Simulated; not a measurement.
Isolated molecules relaxed with PBE0-D4/def2-TZVP; ΔE leaves out vibrations. CCSD(T)/CBS adds triple-zeta CCSD(T) − MP2 to the extrapolated MP2 energy (def2 sets, frozen cores). Functionals use def2-TZVPP. B3LYP here is the variant with VWN-RPA as its local correlation; programs differ in this. One conformer a species, not always the lowest.

`BN(C)BC` + CH₃NH₂ → `BNC` + `CBNC`  (ligand exchange at a B–N bond)

(1) Is it downhill or uphill in electronic energy at CCSD(T)/CBS, and by how much? (Estimate.)

(2) What do these levels give: PBE-D4, PBE0-D4, B3LYP, SCS-MP2/def2-TZVPP, CCSD/def2-TZVPP, CCSD(T)/def2-TZVPP? (Best estimate.)

Largest T1 diagnostic among the species: 0.012.

Results:

(1) The program gave: Downhill: ΔE = -54.5 kJ/mol.

(2) The program gave: PBE-D4 -65.2, PBE0-D4 -60.6, B3LYP -65.4, SCS-MP2/def2-TZVPP -54.2, CCSD/def2-TZVPP -55.3, CCSD(T)/def2-TZVPP -55.8 kJ/mol.

The D4 term adds +4.7 kJ/mol with B3LYP and +2.6 kJ/mol with PBE0; it sums over pairs of atoms, weighted by their polarisabilities, and B3LYP, whose exchange is more repulsive, gets the larger term. From PBE to PBE0 (25 % exact exchange), in def2-TZVPP and without D4, ΔE moves by +4.9 kJ/mol.

Wall-clock times of runs on species here (7 to 14 atoms): PBE-D4/def2-TZVPP single point (4 runs), 0.9 to 3.6 s each; CCSD(T)/def2-TZVPP single point (4 runs), 7 s to 3.3 min each. They ran on 2 to 4 threads of Arm Neoverse V1 or Arm Neoverse V2 (where recorded). Some hosts were shared with other jobs. The program was a development build.
